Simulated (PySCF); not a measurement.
C6H8, charge -1, doublet, geometry from GFN2-xTB (a state made from the parent by changing its charge; the spin is typed, not shown lowest) (in this run its highest filled SCF level lies above zero, so its values depend strongly on the basis, on diffuse functions most of all). Base run: PySCF with M062X/6-31G.

The PySCF input:
```python
from pyscf import gto, scf, dft

mol = gto.M(
    atom='''
C     0.313051   -1.352592    0.313963
C     1.368759   -0.492455    0.041985
C     1.150905    0.860225   -0.230668
C    -0.133647    1.378777   -0.327397
C    -1.293844    0.434619   -0.369694
C    -1.048563   -0.776517    0.545103
H     0.479185   -2.394665    0.571367
H     2.385194   -0.887256    0.017285
H     2.005437    1.528113   -0.346073
H    -0.309991    2.419360   -0.584037
H    -1.468357    0.050241   -1.397587
H    -2.226837    0.943769   -0.072195
H    -1.831307   -1.536096    0.376085
H    -1.173285   -0.435815    1.595404
''',
    basis='6-31g',
    charge=-1,
    spin=1,
    verbose=3,
)

mf = dft.UKS(mol)
mf.xc = 'm062x'
mf.kernel()
mf.analyze()
```

Variants of this job, named by their change:

```tsv
change	ΔE vs base (mEh)	fitting functions
base	0.000	-
auxbasis = def2-tzvp-ri	-0.108	576
auxbasis = even-tempered beta=3.0	-7.160	340
auxbasis = even-tempered beta=1.6	-3.198	754
auxbasis = cc-pvqz-jkfit	-0.015	1044
exchange = seminumerical (SGX) (with mf = sgx.sgx_fit(mf, auxbasis='def2-universal-jfit'); with mf.with_df.dfj = True)	-0.156	382
auxbasis = cc-pvtz-ri	-0.366	726
auxbasis = def2-universal-jkfit	0.019	594
auxbasis = autoaux	-3.536	558
auxbasis = default (with mf = mf.density_fit())	0.096	604
```

A fitting set is made for a task (jfit for Coulomb, jkfit for Coulomb and exchange, ri for correlation) and for a family of orbital bases.

Open shells are given as the SCF converged; they aren't shown to be the lowest states, and a large step between rows can be another state.
